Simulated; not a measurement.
C$_{3}$H$_{10}$Cl$_{2}$GaN, singlet, geometry from GFN2-xTB (such geometries of metal compounds can be far from the true shape); CASSCF(2,2)/STO-3G.

The input:
Input:
```yaml
crystal:
  periodic: [false, false, false]
  atoms:
    - {symbol: Ga, position_ang: [0.22223473, 0.54291302, -0.12423125]}
    - {symbol: Cl, position_ang: [0.65742358, 0.05381246, -2.13961881]}
    - {symbol: Cl, position_ang: [1.62706490, -0.13025762, 1.30437263]}
    - {symbol: C, position_ang: [-0.74504961, 2.30166521, 0.21828886]}
    - {symbol: H, position_ang: [-0.94778001, 2.45546051, 1.27881185]}
    - {symbol: H, position_ang: [-1.68491904, 2.35676121, -0.33433850]}
    - {symbol: H, position_ang: [-0.11980326, 3.13149145, -0.12112880]}
    - {symbol: C, position_ang: [-2.08004813, -0.81502071, 1.49026438]}
    - {symbol: N, position_ang: [-1.40168232, -1.00381943, 0.21241135]}
    - {symbol: C, position_ang: [-0.87255173, -2.35809828, 0.07442654]}
    - {symbol: H, position_ang: [-2.87805888, -1.55015367, 1.63853416]}
    - {symbol: H, position_ang: [-1.34745233, -0.91625491, 2.29209603]}
    - {symbol: H, position_ang: [-2.50274483, 0.18887064, 1.53248183]}
    - {symbol: H, position_ang: [-2.07535507, -0.85086497, -0.53962397]}
    - {symbol: H, position_ang: [-1.66136261, -3.11232911, 0.15996576]}
    - {symbol: H, position_ang: [-0.12845305, -2.52548992, 0.85421478]}
    - {symbol: H, position_ang: [-0.38197843, -2.45276833, -0.89541722]}
basis:
  gaussian:
    orbitals: STO-3G
hamiltonian:
  xc: hf
magnetization: {spin_polarized: false}
correlation: {active_space: {window: {electrons: 2, orbitals: 2}}}
```

The log (banner, timings and long lists left out):

```
Functional definition: HF
809 factors; integrals over basis functions are off by at most 7.9e-5 eV
mean field evaluation 1: about -81142.2722 eV, gradient 2.1e1 eV
mean field evaluation 2: about -81142.5411 eV, gradient 2.1e1 eV
mean field evaluation 4: about -81144.8193 eV, gradient 1.8e0 eV
mean field evaluation 8: about -81144.8442 eV, gradient 7.9e-4 eV
mean field -81144.84332605 eV, -2982.0179902821 hartree, gradient 1.7e-6 eV, S^2 0.000000; 0 other end points of the search recorded, 0 dependent functions left out
reference -81144.84332605 eV, -2982.0179902821 hartree; 50, 50 occupied and 16, 16 virtual orbitals, 809 factors
state -81145.25704997 eV, -2982.0331943557 hartree
the orbitals are reached from a further start. From the first start the search ends at -81145.20363160 eV, -2982.0312312668 hartree
Total energy: -81145.25704997 eV, -2982.0331943557 hartree
```
